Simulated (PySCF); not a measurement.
Here is a job for PySCF.
```python
from pyscf import gto, scf, dft

mol = gto.M(
    atom='''
C     0.011373    0.000430    0.891075
C     0.062646   -0.660086   -0.417299
C     0.042471    0.661450   -0.417679
H    -0.793042   -0.011643    1.608887
H     0.070983   -1.567004   -0.972284
H     0.023123    1.567880   -0.973188
''',
    basis='6-31g*',
    charge=0,
    spin=1,
    verbose=4,
)

mf = dft.UKS(mol)
mf.xc = 'wb97x'
mf.kernel()
```

**Question.** What does this run give for the number of basis functions, Mulliken (on the basis functions themselves) charges in atom order?

**Answer.** 
```json
{
  "number_of_basis_functions": "48",
  "Mulliken (on the basis functions themselves) charges in atom order": "C1 -0.23, C2 -0.14, C3 -0.14, H4 0.15, H5 0.18, H6 0.18"
}
```

These values belong to the state on which the SCF converged, which isn't shown to be the lowest.
